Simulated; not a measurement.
`ClB1[NH][AlH][CH2]O1`, relaxed with RKS PBE0-D4/def2-TZVP from a PBE-D4/def2-SVP geometry. The force threshold is 0.005 eV/Å; the program also tests the step.

Charge 0, multiplicity 1.

Start:

```xyz
10

Cl   -2.648   -1.595   -0.238
B    -1.126   -0.669   -0.115
N    -0.728    0.298   -1.100
Al    0.863    0.981   -0.569
C     0.899   -0.161    1.067
O    -0.330   -0.915    0.975
H    -1.342    0.457   -1.898
H     1.757    2.088   -1.284
H     0.906    0.391    2.034
H     1.750   -0.876    1.129
```

```
step  energy (eV)  largest force (eV/Å)  largest move (Å)
   1  -24428.6725                 0.550             0.000
   2  -24428.7062                 0.263             0.023
   3  -24428.7106                 0.039             0.011
   4  -24428.7107                 0.016             0.001
   5  -24428.7107                 0.008             0.001
   6  -24428.7107                 0.007             0.001
   7  -24428.7107                 0.004             0.001
```

End:

```xyz
10

Cl   -2.627   -1.583   -0.237
B    -1.117   -0.663   -0.115
N    -0.723    0.294   -1.089
Al    0.848    0.969   -0.566
C     0.900   -0.153    1.057
O    -0.325   -0.906    0.967
H    -1.324    0.455   -1.878
H     1.742    2.064   -1.265
H     0.895    0.387    2.009
H     1.731   -0.865    1.116
```

Run time 31 s (4 threads of an Arm Neoverse V2 on a shared host); peak host memory 0.65 GiB.
